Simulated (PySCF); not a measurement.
PySCF input (M06-2X/def2-TZVPD):

```python
from pyscf import gto, scf, dft

mol = gto.M(
    atom='''
    B    -0.00000000   -0.00000000   -0.20072794
    H     0.00000000    0.00000000    1.00363971
    ''',
    basis='def2-tzvpd',
    charge=1,
    spin=1,
    symmetry='C2v',
    verbose=4,
)

mf = dft.UKS(mol, xc='m062x').density_fit(auxbasis='def2-universal-jkfit')
mf.grids.level = 4
mf.conv_tol = 1e-9
mf.max_cycle = 100
mf.max_memory = 1500
mf.kernel()
if not mf.converged:
    mf = mf.newton()
    mf.kernel(mf.make_rdm1())
mf.analyze()
```

Output:

```
PySCF version 2.14.0

[INPUT] verbose = 4
[INPUT] num. atoms = 2
[INPUT] num. electrons = 5
[INPUT] charge = 1
[INPUT] spin (= nelec alpha-beta = 2S) = 1
[INPUT] symmetry C2v subgroup None
[INPUT] Mole.unit = angstrom
[INPUT] Symbol           X                Y                Z      unit          X                Y                Z       unit  Magmom
[INPUT]  1 B      0.000000000000   0.000000000000  -0.200727940000 AA    0.000000000000   0.000000000000  -0.379320832148 Bohr   0.0
[INPUT]  2 H      0.000000000000   0.000000000000   1.003639710000 AA    0.000000000000   0.000000000000   1.896604179638 Bohr   0.0

nuclear repulsion = 2.19690893773176
point group symmetry = Coov, use subgroup C2v
symmetry origin: [0.00000000e+00 0.00000000e+00 3.14954359e-09]
symmetry axis x: [1. 0. 0.]
symmetry axis y: [0. 1. 0.]
symmetry axis z: [0. 0. 1.]
num. orbitals of irrep A1 = 22
num. orbitals of irrep A2 = 4
num. orbitals of irrep B1 = 10
num. orbitals of irrep B2 = 10
number of shells = 18
number of NR pGTOs = 63
number of NR cGTOs = 46
basis = def2-tzvpd
ecp = {}

******** <class 'pyscf.df.df_jk.DFSymAdaptedUKS'> ********
method = DFSymAdaptedUKS
initial guess = minao
damping factor = 0
level_shift factor = 0
DIIS = <class 'pyscf.scf.diis.CDIIS'>
diis_start_cycle = 1
diis_space = 8
diis_damp = 0
SCF conv_tol = 1e-09
SCF conv_tol_grad = None
SCF max_cycles = 100
direct_scf = False
number electrons alpha = 3  beta = 2
XC library pyscf.dft.libxc version 7.1.2
    S. Lehtola, C. Steigemann, M. J. T. Oliveira, and M. A. L. Marques,  SoftwareX 7, 1–5 (2018)
XC functionals = m062x
    Y. Zhao and D. G. Truhlar,  Theor. Chem. Acc. 120, 215 (2008)
    Y. Zhao and D. G. Truhlar,  Theor. Chem. Acc. 120, 215 (2008)
radial grids:
    Treutler-Ahlrichs [JCP 102, 346 (1995); DOI:10.1063/1.469408] (M4) radial grids

becke partition: Becke, JCP 88, 2547 (1988); DOI:10.1063/1.454033
pruning grids: <function nwchem_prune>
grids dens level: 4
symmetrized grids: C2v
atomic radii adjust function: <function treutler_atomic_radii_adjust>
small_rho_cutoff = 0
Freeze 0 electrons in irreps []
    5 free electrons in irreps A1 A2 B1 B2
Set gradient conv threshold to 3.16228e-05
tot grids = 43816
******** <class 'pyscf.df.df.DF'> ********
auxbasis = def2-universal-jkfit
init E= -25.1532209178902
alpha HOMO (A1) = -0.204404653993123  LUMO (B1) = -0.0673451318877944
beta  HOMO (A1) = -0.569244622183428  LUMO (A1) = -0.204404653993123

WARN: HOMO -0.204404653993123 >= LUMO -0.204404653993123

WARN: alpha-A1 HOMO -0.204404653993123 > system LUMO -0.204404653993123

WARN: beta-A1 LUMO -0.204404653993123 < system HOMO -0.204404653993123

cycle= 1 E= -24.8838492215629  delta_E= 0.269  |g|= 0.192  |ddm|= 0.573
alpha HOMO (A1) = -0.737811607111844  LUMO (B1) = -0.449420895622907
beta  HOMO (A1) = -0.931981539015821  LUMO (A1) = -0.496303667448426
  HOMO = -0.737811607112  LUMO = -0.496303667448  gap/eV = 6.57177
cycle= 2 E= -24.9297354344406  delta_E= -0.0459  |g|= 0.0483  |ddm|= 0.339
alpha HOMO (A1) = -0.700114390014445  LUMO (B1) = -0.380300413429326
beta  HOMO (A1) = -0.879989923311953  LUMO (A1) = -0.445244197037599
  HOMO = -0.700114390014  LUMO = -0.445244197038  gap/eV = 6.93537
cycle= 3 E= -24.9317609539477  delta_E= -0.00203  |g|= 0.014  |ddm|= 0.11
alpha HOMO (A1) = -0.702075700475751  LUMO (B1) = -0.376470815622276
beta  HOMO (A1) = -0.875794628327212  LUMO (A1) = -0.470185129178942
  HOMO = -0.702075700476  LUMO = -0.470185129179  gap/eV = 6.31006
cycle= 4 E= -24.9320184641896  delta_E= -0.000258  |g|= 0.00406  |ddm|= 0.0328
alpha HOMO (A1) = -0.702279399145345  LUMO (B1) = -0.375941817875865
beta  HOMO (A1) = -0.876874602064467  LUMO (A1) = -0.471646121282181
  HOMO = -0.702279399145  LUMO = -0.471646121282  gap/eV = 6.27585
cycle= 5 E= -24.9320455664425  delta_E= -2.71e-05  |g|= 0.00174  |ddm|= 0.00833
alpha HOMO (A1) = -0.70232682980348  LUMO (B1) = -0.375830273206995
beta  HOMO (A1) = -0.877080004676582  LUMO (A1) = -0.474993453592887
  HOMO = -0.702326829803  LUMO = -0.474993453593  gap/eV = 6.18606
cycle= 6 E= -24.9320492317133  delta_E= -3.67e-06  |g|= 0.000705  |ddm|= 0.00393
alpha HOMO (A1) = -0.70225811684967  LUMO (B1) = -0.37574586524302
beta  HOMO (A1) = -0.87699175048829  LUMO (A1) = -0.473762486323885
  HOMO = -0.70225811685  LUMO = -0.473762486324  gap/eV = 6.21768
cycle= 7 E= -24.9320495893841  delta_E= -3.58e-07  |g|= 0.000198  |ddm|= 0.000949
alpha HOMO (A1) = -0.702244668552801  LUMO (B1) = -0.375747073816086
beta  HOMO (A1) = -0.876993447378586  LUMO (A1) = -0.474061782875658
  HOMO = -0.702244668553  LUMO = -0.474061782876  gap/eV = 6.20917
cycle= 8 E= -24.9320496182992  delta_E= -2.89e-08  |g|= 1.44e-05  |ddm|= 0.0004
alpha HOMO (A1) = -0.7022446686032  LUMO (B1) = -0.375749451650074
beta  HOMO (A1) = -0.876984991102145  LUMO (A1) = -0.474063668262854
  HOMO = -0.702244668603  LUMO = -0.474063668263  gap/eV = 6.20912
cycle= 9 E= -24.9320496185272  delta_E= -2.28e-10  |g|= 2.13e-06  |ddm|= 2.72e-05
alpha HOMO (A1) = -0.702244761284298  LUMO (B1) = -0.375749340748833
beta  HOMO (A1) = -0.876984866322493  LUMO (A1) = -0.474058881611386
  HOMO = -0.702244761284  LUMO = -0.474058881611  gap/eV = 6.20925
Extra cycle  E= -24.9320496185299  delta_E= -2.64e-12  |g|= 9.61e-07  |ddm|= 5.52e-06
converged SCF energy = -24.9320496185299  <S^2> = 0.75145995  2S+1 = 2.0014594
**** SCF Summaries ****
Total Energy =                         -24.932049618529859
Nuclear Repulsion Energy =               2.196908937731763
One-electron Energy =                  -35.069721984160601
Two-electron Energy =                    7.940763427898979
Two-electron Coulomb Energy =           11.972024927414402
DFT Exchange-Correlation Energy =       -4.031261499515423
HOMO-LUMO gap [eV] =                     6.209254056092884
Wave-function symmetry = A1
alpha occupancy for each irrep:     A1   A2   B1   B2
                                     3    0    0    0
beta  occupancy for each irrep:     A1   A2   B1   B2
                                     2    0    0    0
**** MO energy ****
alpha MO #1 (A1 #1), energy= -7.56725509402935 occ= 1
alpha MO #2 (A1 #2), energy= -0.913716466668101 occ= 1
alpha MO #3 (A1 #3), energy= -0.702244761284298 occ= 1
alpha MO #4 (B1 #1), energy= -0.375749340748833 occ= 0
alpha MO #5 (B2 #1), energy= -0.375749340748833 occ= 0
alpha MO #6 (A1 #4), energy= -0.158231832859503 occ= 0
alpha MO #7 (A1 #5), energy= -0.10665617409704 occ= 0
alpha MO #8 (A1 #6), energy= -0.0862777101730146 occ= 0
alpha MO #9 (B1 #2), energy= -0.0728754617494382 occ= 0
alpha MO #10 (B2 #2), energy= -0.0728754617494376 occ= 0
alpha MO #11 (A2 #1), energy= -0.0558004726172596 occ= 0
alpha MO #12 (A1 #7), energy= -0.0558003855273785 occ= 0
alpha MO #13 (B1 #3), energy= -0.0529602266839091 occ= 0
alpha MO #14 (B2 #3), energy= -0.0529602266839091 occ= 0
alpha MO #15 (A1 #8), energy= 0.0209973233763634 occ= 0
alpha MO #16 (A1 #9), energy= 0.0505639663713513 occ= 0
alpha MO #17 (B1 #4), energy= 0.103648876551974 occ= 0
alpha MO #18 (B2 #4), energy= 0.103648876551974 occ= 0
alpha MO #19 (A1 #10), energy= 0.145955704516405 occ= 0
alpha MO #20 (A1 #11), energy= 0.261366838941743 occ= 0
alpha MO #21 (A2 #2), energy= 0.280558600371671 occ= 0
alpha MO #22 (A1 #12), energy= 0.280559761036155 occ= 0
alpha MO #23 (B1 #5), energy= 0.294964507124056 occ= 0
alpha MO #24 (B2 #5), energy= 0.294964507124057 occ= 0
alpha MO #25 (A1 #13), energy= 0.542629338870315 occ= 0
alpha MO #26 (A1 #14), energy= 0.582161565029951 occ= 0
alpha MO #27 (B1 #6), energy= 0.600993160431816 occ= 0
alpha MO #28 (B2 #6), energy= 0.600993160431816 occ= 0
alpha MO #29 (A1 #15), energy= 0.84396616831183 occ= 0
alpha MO #30 (B1 #7), energy= 1.3026436700591 occ= 0
alpha MO #31 (B2 #7), energy= 1.3026436700591 occ= 0
alpha MO #32 (A1 #16), energy= 1.35609939408932 occ= 0
alpha MO #33 (A2 #3), energy= 1.35610652251083 occ= 0
alpha MO #34 (B1 #8), energy= 1.36461264681549 occ= 0
alpha MO #35 (B2 #8), energy= 1.36461264681549 occ= 0
alpha MO #36 (A1 #17), energy= 1.43125712293663 occ= 0
alpha MO #37 (A2 #4), energy= 1.51948593162554 occ= 0
alpha MO #38 (A1 #18), energy= 1.51950080063309 occ= 0
alpha MO #39 (B1 #9), energy= 1.55667475649736 occ= 0
alpha MO #40 (B2 #9), energy= 1.55667475649736 occ= 0
alpha MO #41 (A1 #19), energy= 1.6679034571504 occ= 0
alpha MO #42 (B1 #10), energy= 2.03775235481902 occ= 0
alpha MO #43 (B2 #10), energy= 2.03775235481902 occ= 0
alpha MO #44 (A1 #20), energy= 2.61213060578909 occ= 0
alpha MO #45 (A1 #21), energy= 3.00220894107018 occ= 0
alpha MO #46 (A1 #22), energy= 13.2924412928576 occ= 0
beta  MO #1 (A1 #1), energy= -7.55508180745191 occ= 1
beta  MO #2 (A1 #2), energy= -0.876984866322493 occ= 1
beta  MO #3 (A1 #3), energy= -0.474058881611386 occ= 0
beta  MO #4 (B1 #1), energy= -0.362285765919047 occ= 0
beta  MO #5 (B2 #1), energy= -0.362285765919046 occ= 0
beta  MO #6 (A1 #4), energy= -0.150215115411754 occ= 0
beta  MO #7 (A1 #5), energy= -0.109440988786792 occ= 0
beta  MO #8 (A1 #6), energy= -0.0784382900510359 occ= 0
beta  MO #9 (B1 #2), energy= -0.0705364282186803 occ= 0
beta  MO #10 (B2 #2), energy= -0.0705364282186803 occ= 0
beta  MO #11 (A2 #1), energy= -0.0531328050369799 occ= 0
beta  MO #12 (A1 #7), energy= -0.0531326414821542 occ= 0
beta  MO #13 (B1 #3), energy= -0.0479458964932843 occ= 0
beta  MO #14 (B2 #3), energy= -0.0479458964932843 occ= 0
beta  MO #15 (A1 #8), energy= 0.0153543319466216 occ= 0
beta  MO #16 (A1 #9), energy= 0.0750546920002382 occ= 0
beta  MO #17 (B1 #4), energy= 0.117243503094575 occ= 0
beta  MO #18 (B2 #4), energy= 0.117243503094573 occ= 0
beta  MO #19 (A1 #10), energy= 0.142807381170758 occ= 0
beta  MO #20 (A1 #11), energy= 0.201630976361592 occ= 0
beta  MO #21 (B1 #5), energy= 0.220449140665303 occ= 0
beta  MO #22 (B2 #5), energy= 0.220449140665303 occ= 0
beta  MO #23 (A2 #2), energy= 0.248041694166629 occ= 0
beta  MO #24 (A1 #12), energy= 0.248041855309689 occ= 0
beta  MO #25 (A1 #13), energy= 0.445937016981492 occ= 0
beta  MO #26 (A1 #14), energy= 0.51566568958301 occ= 0
beta  MO #27 (B1 #6), energy= 0.55899448867036 occ= 0
beta  MO #28 (B2 #6), energy= 0.558994488670358 occ= 0
beta  MO #29 (A1 #15), energy= 0.818150383861612 occ= 0
beta  MO #30 (A2 #3), energy= 1.24260564456783 occ= 0
beta  MO #31 (A1 #16), energy= 1.2426060209032 occ= 0
beta  MO #32 (B1 #7), energy= 1.25636659364803 occ= 0
beta  MO #33 (B2 #7), energy= 1.25636659364802 occ= 0
beta  MO #34 (B1 #8), energy= 1.31510241887545 occ= 0
beta  MO #35 (B2 #8), energy= 1.31510241887545 occ= 0
beta  MO #36 (A1 #17), energy= 1.33290720052442 occ= 0
beta  MO #37 (B1 #9), energy= 1.44627785136314 occ= 0
beta  MO #38 (B2 #9), energy= 1.44627785136314 occ= 0
beta  MO #39 (A1 #18), energy= 1.48457424493676 occ= 0
beta  MO #40 (A2 #4), energy= 1.4845750911073 occ= 0
beta  MO #41 (A1 #19), energy= 1.50564640100583 occ= 0
beta  MO #42 (B1 #10), energy= 1.98522752169491 occ= 0
beta  MO #43 (B2 #10), energy= 1.98522752169491 occ= 0
beta  MO #44 (A1 #20), energy= 2.66372242887542 occ= 0
beta  MO #45 (A1 #21), energy= 3.17986530483698 occ= 0
beta  MO #46 (A1 #22), energy= 13.2919692098719 occ= 0
 ** Mulliken pop alpha/beta on meta-lowdin orthogonal AOs **
 ** Mulliken pop       alpha | beta **
pop of  0 B 1s        0.99998 | 0.99986
pop of  0 B 2s        0.83762 | 0.49045
pop of  0 B 3s        0.00724 | 0.00387
pop of  0 B 4s        0.00007 | 0.00006
pop of  0 B 5s        0.00001 | 0.00002
pop of  0 B 6s        0.00002 | 0.00001
pop of  0 B 2px       0.00000 | 0.00000
pop of  0 B 2py       0.00000 | 0.00000
pop of  0 B 2pz       0.67825 | 0.13008
pop of  0 B 3px       0.00000 | 0.00000
pop of  0 B 3py       0.00000 | 0.00000
pop of  0 B 3pz       0.01724 | 0.00532
pop of  0 B 4px       0.00000 | 0.00000
pop of  0 B 4py       0.00000 | 0.00000
pop of  0 B 4pz       0.00004 | 0.00004
pop of  0 B 3dxy      0.00000 | 0.00000
pop of  0 B 3dyz      0.00000 | 0.00000
pop of  0 B 3dz^2     0.00344 | 0.00221
pop of  0 B 3dxz      0.00000 | 0.00000
pop of  0 B 3dx2-y2    0.00000 | 0.00000
pop of  0 B 4dxy      0.00000 | 0.00000
pop of  0 B 4dyz      0.00000 | 0.00000
pop of  0 B 4dz^2     0.00003 | 0.00007
pop of  0 B 4dxz      0.00000 | 0.00000
pop of  0 B 4dx2-y2    0.00000 | 0.00000
pop of  0 B 5dxy      0.00000 | 0.00000
pop of  0 B 5dyz      0.00000 | 0.00000
pop of  0 B 5dz^2     0.00004 | 0.00003
pop of  0 B 5dxz      0.00000 | 0.00000
pop of  0 B 5dx2-y2    0.00000 | 0.00000
pop of  0 B 4f-3      0.00000 | 0.00000
pop of  0 B 4f-2      0.00000 | 0.00000
pop of  0 B 4f-1      0.00000 | 0.00000
pop of  0 B 4f+0      0.00041 | 0.00025
pop of  0 B 4f+1      0.00000 | 0.00000
pop of  0 B 4f+2      0.00000 | 0.00000
pop of  0 B 4f+3      0.00000 | 0.00000
pop of  1 H 1s        0.44061 | 0.35726
pop of  1 H 2s        0.01067 | 0.00748
pop of  1 H 3s        0.00156 | 0.00119
pop of  1 H 2px       0.00000 | 0.00000
pop of  1 H 2py       0.00000 | 0.00000
pop of  1 H 2pz       0.00260 | 0.00172
pop of  1 H 3px       0.00000 | 0.00000
pop of  1 H 3py       0.00000 | 0.00000
pop of  1 H 3pz       0.00018 | 0.00008
In total             3.00000 | 2.00000
 ** Mulliken atomic charges   ( Nelec_alpha | Nelec_beta ) **
charge of  0B =      0.82334  (     2.54439      1.63227 )
charge of  1H =      0.17666  (     0.45561      0.36773 )

WARN: System has nonzero charge 1; the dipole moment is origin-dependent.
Location of origin: [0. 0. 0.]

Dipole moment(X, Y, Z, Debye):  0.00000,  0.00000, -0.10889
```
